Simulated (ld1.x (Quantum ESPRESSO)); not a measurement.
**Pseudopotential generation for In (Z = 49): PAW, LDA (PZ), scalar-relativistic.**

indium (In), PAW, made with ld1.x (Quantum ESPRESSO) 7.5 (LDA (PZ), scalar-relativistic). Core [Kr], reference 4d10 5s1 5p0 (charge +2). Waves: 5s (bound): rcut 1.35, rcutus 1.85 bohr; 5s channel at -0.45 Ry: rcut 1.35, rcutus 1.85 bohr; 5p (bound, empty): rcut 2.10, rcutus 2.35 bohr; 5p channel at -0.8 Ry: rcut 2.10, rcutus 2.35 bohr; 4d (bound): rcut 1.00, rcutus 1.25 bohr; 4d channel at -2.2 Ry: rcut 1.00, rcutus 1.25 bohr; 4f channel at 0.45 Ry: rcut 1.75, rcutus 2.20 bohr. Local part: all-electron potential smoothed inside 1.00 bohr (lloc = -1). Core correction: a·sin(br)/r model core, default radius (ld1.x builds one for every PAW set, though the input has nlcc=.false.). Augmentation charge: PSQ, inside the norm-conserving radii.

Does the generator finish with these settings?

No. ld1.x (Quantum ESPRESSO) 7.5 stopped with "run_pseudo: Errors in PS-KS equation": the pseudo-atom solver did not find the valence states with the expected number of nodes, which is the usual sign of a ghost state. Before that it printed "Warning: n=1, l=0 expected 0 nodes, found 1".

Run time: the run behind this lasted 0.66 s of wall time on one thread (processor not recorded).
